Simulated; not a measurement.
Reactions of CH6AlNSi (`[AlH2][CH]1N[SiH2]1`).

Isolated molecules relaxed with PBE0-D4/def2-TZVP; ΔE leaves out vibrations. CCSD(T)/CBS adds triple-zeta CCSD(T) − MP2 to the extrapolated MP2 energy (def2 sets, frozen cores). Double bonds are as drawn, so ΔE can hold a change between cis and trans. For Se outer-core shells are correlated without core-valence functions, which leaves a few kJ/mol of doubt a bond. Scalar relativity is left out up to krypton. One conformer a species, not always the lowest.

Problem. Order these by ΔE at CCSD(T)/CBS, lowest first. (Best estimate.)
A. `[AlH2][CH]1N[SiH2]1` + `N=C[SeH]` → `[AlH2]/[N]=C\[SeH]` + `C1N[SiH2]1`
B. `[AlH2][CH]1N[SiH2]1` + `NCS` → `NC[S][AlH2]` + `C1N[SiH2]1`
C. `[AlH2][CH]1N[SiH2]1` + `C[Si](O)(F)Cl` → `C[Si](F)(Cl)[O][AlH2]` + `C1N[SiH2]1`
D. `[AlH2][CH]1N[SiH2]1` + `N/C(O)=N\[SiH3]` → `N/C(O)=[N]\[AlH2]` + `[SiH3]C1N[SiH2]1`
E. `[AlH2][CH]1N[SiH2]1` + `OC[SiH](F)F` → `F[SiH](F)C[O][AlH2]` + `C1N[SiH2]1`

Solution. C (-1.60 eV), E (-1.34 eV), B (-1.09 eV), A (-0.88 eV), D (-0.40 eV).

Largest T1 diagnostic: 0.014, for `N/C(O)=[N]\[AlH2]`.

Wall times of runs on species here (6 to 11 atoms): PBE0-D4/def2-TZVP relaxation (13 runs), 13 s to 4.5 min each; PBE0-D4/def2-TZVP vibrational analysis (8 runs), 45 s to 3.1 min each. They ran on 2 to 4 threads of various AMD EPYC, Arm Neoverse and Intel Xeon processors (where recorded). Some hosts were shared with other jobs. The program was a development build.
